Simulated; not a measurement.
A short molecular-dynamics run on Eu(CH2SiH3)3 (C₃H₁₅EuSi₃).

```yaml
crystal:
  periodic: [false, false, false]
  atoms:
    - {symbol: Eu, position_ang: [-0.602706, 0.000427, 0.117009]}
    - {symbol: C, position_ang: [1.769921, 0.390529, 0.800384]}
    - {symbol: Si, position_ang: [2.396920, -0.130278, -0.834937]}
    - {symbol: H, position_ang: [2.108365, 1.394684, 1.101072]}
    - {symbol: H, position_ang: [1.988749, -0.335620, 1.603908]}
    - {symbol: H, position_ang: [1.144055, -0.585615, -1.641216]}
    - {symbol: H, position_ang: [2.940354, 0.970383, -1.694996]}
    - {symbol: H, position_ang: [3.280395, -1.337054, -0.961016]}
    - {symbol: C, position_ang: [-1.066585, 2.483716, -0.087905]}
    - {symbol: Si, position_ang: [-1.256256, 2.680209, 1.727176]}
    - {symbol: H, position_ang: [-0.159825, 2.908377, -0.542719]}
    - {symbol: H, position_ang: [-1.960760, 2.656954, -0.707482]}
    - {symbol: H, position_ang: [-1.298152, 1.252868, 2.305294]}
    - {symbol: H, position_ang: [-0.120570, 3.337851, 2.435706]}
    - {symbol: H, position_ang: [-2.557989, 3.264921, 2.178400]}
    - {symbol: C, position_ang: [-0.540507, -2.531943, 0.239659]}
    - {symbol: Si, position_ang: [-1.180221, -2.727040, -1.469684]}
    - {symbol: H, position_ang: [0.515434, -2.792441, 0.407364]}
    - {symbol: H, position_ang: [-1.180341, -2.905348, 1.054624]}
    - {symbol: H, position_ang: [-1.470918, -1.301008, -1.980913]}
    - {symbol: H, position_ang: [-0.236950, -3.293445, -2.478670]}
    - {symbol: H, position_ang: [-2.512424, -3.401116, -1.571068]}
basis:
  gaussian: {orbitals: def2-SVP}
magnetization: {spin_polarized: true, initial_magnetization: 6}
hamiltonian: {xc: {name: revPBE}, dispersion: d3bj}
md: {timestep: 0.5 fs, n_steps: 12, ensemble: nvt_nose_hoover, temperature: 500, initial_velocities: maxwell_boltzmann, seed: 394}
scf: {omitted_lower_state_checks: [starts]}
```

```sh
$ dft run in.yaml --threads 4 --pin off --events-out ev --progress --plain --max-ram 6963MiB
```

```csv
step,time (fs),potential energy (eV),kinetic (eV),T (K),conserved (eV)
0,0.0,-46305.9332,1.2926,500,-46304.6406
1,0.5,-46305.9156,1.2756,493,-46304.6400
2,1.0,-46305.8468,1.2081,467,-46304.6388
3,1.5,-46305.7449,1.1075,428,-46304.6373
4,2.0,-46305.6315,0.9955,385,-46304.6360
5,2.5,-46305.5270,0.8920,345,-46304.6351
6,3.0,-46305.4468,0.8124,314,-46304.6345
7,3.5,-46305.3997,0.7654,296,-46304.6344
8,4.0,-46305.3870,0.7524,291,-46304.6348
9,4.5,-46305.4031,0.7678,297,-46304.6356
10,5.0,-46305.4359,0.7997,309,-46304.6366
11,5.5,-46305.4694,0.8321,322,-46304.6377
12,6.0,-46305.4861,0.8480,328,-46304.6387
```

Velocities are drawn at the set temperature; a run this short doesn't reach equilibrium.

In the def2 sets Eu takes a core potential; there is no spin–orbit coupling. With an open 4f shell the SCF may have ended on a state above the lowest. The charge 0 septet is spin-contaminated (final ⟨S²⟩ up to 12.60, 12.00 for a pure state).

Frames (Å, forces in eV/Å):

```xyz
22
time=0.0 fs
Eu   -0.603    0.000    0.117   -0.014   -0.003    0.003
C     1.770    0.391    0.800   -0.149    0.049    0.086
Si    2.397   -0.130   -0.835    0.069   -0.041   -0.136
H     2.108    1.395    1.101    0.044    0.208    0.059
H     1.989   -0.336    1.604    0.027   -0.153    0.166
H     1.144   -0.586   -1.641   -0.095   -0.051   -0.084
H     2.940    0.970   -1.695    0.054    0.126   -0.090
H     3.280   -1.337   -0.961    0.088   -0.141   -0.011
C    -1.067    2.484   -0.088    0.029   -0.023   -0.050
Si   -1.256    2.680    1.727   -0.012    0.066    0.056
H    -0.160    2.908   -0.543    0.209    0.098   -0.100
H    -1.961    2.657   -0.707   -0.216    0.036   -0.145
H    -1.298    1.253    2.305   -0.014   -0.147    0.098
H    -0.121    3.338    2.436    0.151    0.073    0.096
H    -2.558    3.265    2.178   -0.174    0.065    0.066
C    -0.541   -2.532    0.240    0.036    0.009    0.062
Si   -1.180   -2.727   -1.470   -0.019   -0.039   -0.086
H     0.515   -2.792    0.407    0.236   -0.047    0.035
H    -1.180   -2.905    1.055   -0.154   -0.077    0.191
H    -1.471   -1.301   -1.981   -0.045    0.136   -0.075
H    -0.237   -3.293   -2.479    0.122   -0.065   -0.127
H    -2.512   -3.401   -1.571   -0.175   -0.077   -0.015
22
time=0.5 fs
Eu   -0.603    0.000    0.117   -0.004   -0.003    0.021
C     1.773    0.393    0.799    0.064    0.029    0.613
Si    2.396   -0.130   -0.836   -0.075   -0.106   -0.234
H     2.111    1.409    1.117   -0.078   -0.255   -0.085
H     1.996   -0.357    1.606   -0.092    0.273   -0.237
H     1.124   -0.588   -1.653    0.117    0.045    0.055
H     2.959    0.962   -1.690    0.034    0.167   -0.138
H     3.276   -1.339   -0.971    0.064   -0.154    0.014
C    -1.065    2.485   -0.083   -0.035   -0.086   -0.117
Si   -1.257    2.683    1.727   -0.282   -0.028    0.005
H    -0.158    2.896   -0.545    0.278    0.131   -0.113
H    -1.957    2.650   -0.709   -0.219    0.034   -0.133
H    -1.303    1.264    2.323   -0.020   -0.173    0.058
H    -0.129    3.327    2.425    0.376    0.233    0.245
H    -2.564    3.273    2.168   -0.121    0.056    0.061
C    -0.542   -2.531    0.240    0.745   -0.112    0.087
Si   -1.180   -2.727   -1.470    0.272   -0.174   -0.264
H     0.537   -2.793    0.420   -0.493    0.114   -0.103
H    -1.184   -2.914    1.044   -0.202   -0.121    0.307
H    -1.463   -1.306   -1.985   -0.048    0.195   -0.096
H    -0.230   -3.313   -2.483   -0.018    0.050    0.026
H    -2.506   -3.398   -1.592   -0.263   -0.115    0.026
22
time=1.0 fs
Eu   -0.603   -0.001    0.118    0.006   -0.003    0.040
C     1.776    0.396    0.798    0.241    0.005    1.060
Si    2.396   -0.130   -0.838   -0.190   -0.159   -0.322
H     2.114    1.423    1.132   -0.181   -0.664   -0.223
H     2.003   -0.378    1.608   -0.195    0.649   -0.569
H     1.104   -0.590   -1.664    0.307    0.131    0.179
H     2.978    0.954   -1.685    0.010    0.200   -0.177
H     3.271   -1.342   -0.982    0.036   -0.161    0.039
C    -1.064    2.487   -0.079   -0.090   -0.134   -0.209
Si   -1.258    2.687    1.727   -0.557   -0.123   -0.039
H    -0.155    2.884   -0.547    0.319    0.151   -0.112
H    -1.953    2.644   -0.711   -0.203    0.029   -0.108
H    -1.309    1.275    2.341   -0.027   -0.191    0.015
H    -0.136    3.316    2.416    0.601    0.390    0.392
H    -2.570    3.281    2.157   -0.063    0.045    0.055
C    -0.543   -2.531    0.241    1.304   -0.209    0.125
Si   -1.180   -2.726   -1.471    0.537   -0.306   -0.429
H     0.558   -2.793    0.432   -1.093    0.239   -0.226
H    -1.189   -2.924    1.034   -0.228   -0.154    0.393
H    -1.456   -1.310   -1.989   -0.050    0.248   -0.115
H    -0.222   -3.332   -2.486   -0.148    0.162    0.167
H    -2.501   -3.394   -1.613   -0.337   -0.145    0.065
22
time=1.5 fs
Eu   -0.603   -0.002    0.118    0.015   -0.003    0.057
C     1.779    0.399    0.797    0.377   -0.028    1.409
Si    2.395   -0.131   -0.839   -0.276   -0.198   -0.399
H     2.116    1.435    1.147   -0.260   -0.998   -0.348
H     2.009   -0.397    1.609   -0.277    0.959   -0.822
H     1.085   -0.591   -1.676    0.474    0.206    0.286
H     2.997    0.946   -1.680   -0.018    0.222   -0.208
H     3.267   -1.344   -0.992    0.005   -0.162    0.064
C    -1.062    2.489   -0.075   -0.129   -0.167   -0.328
Si   -1.259    2.690    1.727   -0.820   -0.211   -0.069
H    -0.152    2.872   -0.550    0.329    0.157   -0.096
H    -1.950    2.638   -0.714   -0.171    0.023   -0.072
H    -1.314    1.285    2.358   -0.033   -0.200   -0.029
H    -0.142    3.306    2.407    0.810    0.534    0.527
H    -2.576    3.289    2.146   -0.001    0.031    0.049
C    -0.544   -2.530    0.242    1.697   -0.286    0.176
Si   -1.180   -2.726   -1.472    0.768   -0.432   -0.576
H     0.576   -2.793    0.443   -1.554    0.327   -0.329
H    -1.194   -2.933    1.025   -0.227   -0.169    0.443
H    -1.448   -1.314   -1.993   -0.050    0.293   -0.130
H    -0.215   -3.351   -2.490   -0.264    0.268    0.292
H    -2.497   -3.391   -1.634   -0.395   -0.167    0.103
22
time=2.0 fs
Eu   -0.604   -0.002    0.118    0.024   -0.003    0.073
C     1.783    0.402    0.797    0.469   -0.073    1.654
Si    2.395   -0.131   -0.840   -0.334   -0.221   -0.465
H     2.118    1.445    1.162   -0.313   -1.249   -0.453
H     2.015   -0.414    1.607   -0.339    1.200   -0.995
H     1.067   -0.593   -1.686    0.615    0.270    0.377
H     3.015    0.939   -1.676   -0.050    0.234   -0.228
H     3.263   -1.348   -1.002   -0.029   -0.158    0.089
C    -1.061    2.490   -0.070   -0.150   -0.187   -0.470
Si   -1.260    2.693    1.727   -1.052   -0.283   -0.076
H    -0.148    2.861   -0.552    0.308    0.151   -0.065
H    -1.947    2.631   -0.716   -0.127    0.016   -0.027
H    -1.319    1.295    2.376   -0.039   -0.201   -0.075
H    -0.146    3.298    2.400    0.985    0.656    0.640
H    -2.583    3.297    2.136    0.062    0.017    0.044
C    -0.544   -2.530    0.243    1.929   -0.351    0.242
Si   -1.179   -2.726   -1.473    0.958   -0.547   -0.703
H     0.590   -2.792    0.454   -1.881    0.382   -0.413
H    -1.200   -2.943    1.017   -0.195   -0.163    0.452
H    -1.441   -1.317   -1.997   -0.049    0.327   -0.140
H    -0.209   -3.369   -2.492   -0.361    0.364    0.397
H    -2.493   -3.389   -1.654   -0.432   -0.178    0.141
22
time=3.0 fs
Eu   -0.604   -0.003    0.119    0.042    0.000    0.102
C     1.789    0.408    0.797    0.531   -0.211    1.845
Si    2.393   -0.131   -0.843   -0.377   -0.218   -0.566
H     2.119    1.456    1.187   -0.344   -1.497   -0.589
H     2.024   -0.439    1.597   -0.407    1.472   -1.126
H     1.036   -0.593   -1.704    0.830    0.367    0.511
H     3.052    0.926   -1.670   -0.128    0.224   -0.240
H     3.254   -1.355   -1.022   -0.098   -0.137    0.140
C    -1.058    2.493   -0.062   -0.127   -0.201   -0.800
Si   -1.262    2.699    1.726   -1.345   -0.352    0.013
H    -0.137    2.839   -0.558    0.186    0.111    0.037
H    -1.943    2.619   -0.721   -0.022    0.006    0.073
H    -1.331    1.313    2.411   -0.049   -0.179   -0.170
H    -0.147    3.285    2.390    1.168    0.799    0.760
H    -2.595    3.313    2.115    0.181   -0.012    0.038
C    -0.544   -2.529    0.245    1.965   -0.466    0.404
Si   -1.179   -2.725   -1.475    1.203   -0.738   -0.896
H     0.604   -2.787    0.472   -2.180    0.409   -0.518
H    -1.212   -2.964    1.004   -0.050   -0.085    0.362
H    -1.427   -1.320   -2.007   -0.041    0.358   -0.146
H    -0.199   -3.403   -2.495   -0.500    0.521    0.546
H    -2.489   -3.385   -1.694   -0.441   -0.168    0.219
22
time=3.5 fs
Eu   -0.604   -0.004    0.119    0.050    0.005    0.115
C     1.793    0.411    0.797    0.506   -0.307    1.799
Si    2.393   -0.131   -0.845   -0.370   -0.193   -0.603
H     2.118    1.456    1.197   -0.324   -1.495   -0.616
H     2.027   -0.447    1.588   -0.414    1.507   -1.096
H     1.023   -0.592   -1.711    0.905    0.401    0.556
H     3.071    0.921   -1.667   -0.173    0.204   -0.232
H     3.249   -1.360   -1.032   -0.131   -0.122    0.166
C    -1.057    2.495   -0.058   -0.087   -0.204   -0.972
Si   -1.264    2.702    1.726   -1.382   -0.339    0.115
H    -0.131    2.828   -0.561    0.099    0.084    0.101
H    -1.940    2.612   -0.724    0.029    0.004    0.122
H    -1.336    1.322    2.427   -0.052   -0.159   -0.218
H    -0.143    3.282    2.387    1.155    0.810    0.757
H    -2.600    3.321    2.105    0.232   -0.024    0.039
C    -0.543   -2.529    0.246    1.799   -0.517    0.484
Si   -1.178   -2.725   -1.476    1.261   -0.810   -0.963
H     0.604   -2.783    0.479   -2.168    0.387   -0.540
H    -1.219   -2.975    0.999    0.052   -0.019    0.278
H    -1.420   -1.321   -2.013   -0.034    0.353   -0.140
H    -0.196   -3.418   -2.494   -0.540    0.580    0.589
H    -2.489   -3.384   -1.714   -0.414   -0.146    0.261
22
time=4.0 fs
Eu   -0.605   -0.005    0.119    0.059    0.011    0.128
C     1.797    0.414    0.798    0.444   -0.419    1.661
Si    2.392   -0.131   -0.847   -0.348   -0.154   -0.631
H     2.117    1.452    1.206   -0.282   -1.410   -0.612
H     2.029   -0.451    1.576   -0.405    1.474   -1.007
H     1.012   -0.590   -1.717    0.963    0.426    0.588
H     3.088    0.916   -1.665   -0.221    0.177   -0.218
H     3.244   -1.364   -1.041   -0.162   -0.105    0.190
C    -1.055    2.496   -0.055   -0.034   -0.207   -1.136
Si   -1.265    2.705    1.726   -1.340   -0.295    0.254
H    -0.125    2.818   -0.564    0.005    0.058    0.166
H    -1.938    2.606   -0.726    0.073    0.005    0.164
H    -1.342    1.330    2.444   -0.053   -0.135   -0.265
H    -0.136    3.281    2.387    1.069    0.782    0.711
H    -2.605    3.330    2.095    0.277   -0.033    0.042
C    -0.542   -2.529    0.247    1.523   -0.558    0.548
Si   -1.177   -2.725   -1.477    1.278   -0.864   -1.011
H     0.598   -2.778    0.485   -2.051    0.344   -0.540
H    -1.225   -2.986    0.994    0.161    0.059    0.182
H    -1.413   -1.320   -2.019   -0.026    0.335   -0.128
H    -0.194   -3.432   -2.492   -0.561    0.626    0.613
H    -2.489   -3.383   -1.732   -0.368   -0.114    0.304
22
time=4.5 fs
Eu   -0.605   -0.005    0.120    0.067    0.019    0.139
C     1.800    0.417    0.799    0.345   -0.545    1.429
Si    2.391   -0.131   -0.848   -0.314   -0.103   -0.650
H     2.115    1.445    1.213   -0.217   -1.239   -0.575
H     2.030   -0.451    1.562   -0.378    1.368   -0.858
H     1.004   -0.587   -1.722    1.003    0.444    0.608
H     3.106    0.912   -1.664   -0.270    0.143   -0.199
H     3.238   -1.369   -1.049   -0.190   -0.087    0.214
C    -1.054    2.497   -0.051    0.028   -0.216   -1.284
Si   -1.267    2.708    1.726   -1.227   -0.225    0.422
H    -0.119    2.808   -0.566   -0.086    0.035    0.230
H    -1.936    2.600   -0.727    0.106    0.009    0.197
H    -1.348    1.338    2.459   -0.053   -0.108   -0.310
H    -0.127    3.281    2.388    0.918    0.720    0.627
H    -2.609    3.338    2.085    0.312   -0.040    0.048
C    -0.541   -2.529    0.249    1.139   -0.583    0.581
Si   -1.177   -2.725   -1.478    1.260   -0.899   -1.041
H     0.587   -2.772    0.490   -1.820    0.279   -0.516
H    -1.231   -2.997    0.990    0.268    0.141    0.085
H    -1.406   -1.319   -2.025   -0.017    0.304   -0.111
H    -0.193   -3.444   -2.488   -0.564    0.657    0.617
H    -2.491   -3.382   -1.750   -0.308   -0.075    0.348
22
time=5.0 fs
Eu   -0.605   -0.006    0.120    0.075    0.029    0.149
C     1.804    0.419    0.801    0.208   -0.680    1.101
Si    2.390   -0.132   -0.850   -0.272   -0.042   -0.661
H     2.112    1.435    1.219   -0.130   -0.983   -0.503
H     2.030   -0.448    1.546   -0.333    1.185   -0.650
H     0.998   -0.583   -1.725    1.027    0.454    0.617
H     3.122    0.907   -1.663   -0.321    0.106   -0.176
H     3.233   -1.374   -1.057   -0.215   -0.069    0.237
C    -1.053    2.499   -0.048    0.093   -0.230   -1.407
Si   -1.268    2.711    1.726   -1.056   -0.136    0.608
H    -0.113    2.798   -0.568   -0.167    0.018    0.286
H    -1.933    2.594   -0.728    0.126    0.015    0.219
H    -1.354    1.345    2.474   -0.052   -0.079   -0.353
H    -0.116    3.284    2.391    0.717    0.632    0.515
H    -2.613    3.346    2.075    0.338   -0.043    0.056
C    -0.539   -2.529    0.250    0.643   -0.581    0.573
Si   -1.176   -2.725   -1.479    1.212   -0.913   -1.052
H     0.572   -2.766    0.493   -1.465    0.189   -0.463
H    -1.237   -3.008    0.987    0.364    0.223   -0.004
H    -1.400   -1.317   -2.032   -0.007    0.263   -0.089
H    -0.194   -3.455   -2.483   -0.550    0.675    0.604
H    -2.493   -3.381   -1.767   -0.237   -0.031    0.394
22
time=6.0 fs
Eu   -0.605   -0.007    0.121    0.094    0.052    0.169
C     1.812    0.424    0.804   -0.180   -0.933    0.160
Si    2.389   -0.132   -0.854   -0.167    0.100   -0.655
H     2.106    1.409    1.228    0.106   -0.232   -0.249
H     2.028   -0.434    1.509   -0.187    0.567   -0.052
H     0.994   -0.571   -1.726    1.028    0.456    0.602
H     3.153    0.900   -1.663   -0.416    0.027   -0.126
H     3.219   -1.385   -1.071   -0.250   -0.037    0.280
C    -1.050    2.501   -0.042    0.212   -0.281   -1.557
Si   -1.272    2.717    1.726   -0.603    0.068    0.990
H    -0.102    2.778   -0.569   -0.274    0.005    0.361
H    -1.927    2.581   -0.729    0.121    0.035    0.223
H    -1.367    1.360    2.501   -0.046   -0.023   -0.429
H    -0.089    3.293    2.399    0.233    0.412    0.246
H    -2.618    3.361    2.056    0.357   -0.039    0.079
C    -0.536   -2.529    0.253   -0.691   -0.476    0.391
Si   -1.174   -2.726   -1.482    1.045   -0.878   -1.016
H     0.533   -2.752    0.497   -0.348   -0.064   -0.257
H    -1.245   -3.027    0.979    0.501    0.358   -0.129
H    -1.386   -1.312   -2.045    0.014    0.155   -0.035
H    -0.199   -3.471   -2.469   -0.468    0.665    0.521
H    -2.499   -3.381   -1.799   -0.081    0.065    0.483
```

Hardware: 4 threads of Arm Neoverse V2 on a shared host. Wall time 2.4 min, peak host memory 0.67 GiB.
